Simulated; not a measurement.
Reactions of CH$_{8}$GeOSi (`CO[SiH2][GeH3]`).

Program: an electronic-structure code. Geometries: PBE0-D4/def2-TZVP. ΔE: electronic, gas phase. CCSD(T)/CBS adds triple-zeta CCSD(T) − MP2 to the extrapolated MP2 energy (def2 sets, frozen cores). This one scheme is used for every species. Functionals use def2-TZVPP. For Ge, Se outer-core shells are correlated without core-valence functions, which leaves a few kJ/mol of doubt a bond. Scalar relativity is left out up to krypton. One conformer a species, not always the lowest.

```json
{"reaction": "`CO[SiH2][GeH3]` + `FB(F)[SeH]` → `C[Se]B(F)F` + `O[SiH2][GeH3]`", "r2SCAN-D4 (eV)": "-0.51", "CCSD/CBS(def2) (eV)": "-0.54", "ωB97M-V (eV)": "-0.51", "CCSD(T)/CBS(def2) (eV)": "-0.55"}
{"reaction": "`CO[SiH2][GeH3]` + CH₃NH₂ → `CN[SiH2]OC` + GeH₄", "r2SCAN-D4 (eV)": "-0.58", "CCSD/CBS(def2) (eV)": "-0.61", "ωB97M-V (eV)": "-0.65", "CCSD(T)/CBS(def2) (eV)": "-0.60"}
{"reaction": "`CO[SiH2][GeH3]` + H–F → `[F][GeH3]` + `CO[SiH3]`", "r2SCAN-D4 (eV)": "-0.43", "CCSD/CBS(def2) (eV)": "-0.40", "ωB97M-V (eV)": "-0.48", "CCSD(T)/CBS(def2) (eV)": "-0.36"}
{"reaction": "`CO[SiH2][GeH3]` + `NC[SiH2]O` → `CO[SiH2]CN` + `O[SiH2][GeH3]`", "r2SCAN-D4 (eV)": "0.07", "CCSD/CBS(def2) (eV)": "0.04", "ωB97M-V (eV)": "0.05", "CCSD(T)/CBS(def2) (eV)": "0.05"}
```

Largest T1 diagnostic: 0.012, for `CO[SiH2][GeH3]`.

Wall times of runs on species here (2 to 14 atoms): PBE0-D4/def2-TZVPP single point (12 runs), 0.15 to 7 s each on 2 to 4 threads, plus one NVIDIA H100 GPU for one of the runs; PBE0-D4/def2-TZVP vibrational analysis (10 runs), 1.2 s to 3.3 min each on 2 to 4 threads. They ran on various AMD EPYC and Arm Neoverse processors (where recorded). Some hosts and some GPUs were shared with other jobs. The program was a development build.
